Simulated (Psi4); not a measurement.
Input for Psi4:
```
memory 2 GB

molecule mol {
-1 1
O     0.321106    1.279463    0.382909
C    -0.071521    0.135909    0.029199
N     0.980979   -0.778890   -0.450342
C    -1.327930   -0.375569    0.025138
H     0.801109   -1.730363   -0.146165
H    -1.533231   -1.382723   -0.313662
H    -2.177090    0.233060    0.294171
H     1.870217   -0.465486   -0.071250
}

set {
  basis 6-31g*
  reference rhf
  freeze_core true
  mp2_type conv
  scf_type pk
  puream true
  d_convergence 1e-8
}

energy('ccsd(t)')
print_variables()
```

Task: What does this run give for the coupled-cluster correlation energy (without the perturbative part), MP2 correlation energy, nuclear repulsion energy, total energy, number of basis functions?

Result: 
```json
{
  "coupled-cluster correlation energy (without the perturbative part)": "-0.6185 Eh",
  "MP2 correlation energy": "-0.5923 Eh",
  "nuclear_repulsion_energy": "113.3690 Eh",
  "total_energy": "-207.963919 Ha",
  "number_of_basis_functions": "64"
}
```

A gas-phase anion may not be bound at this level; its values then depend on the basis.
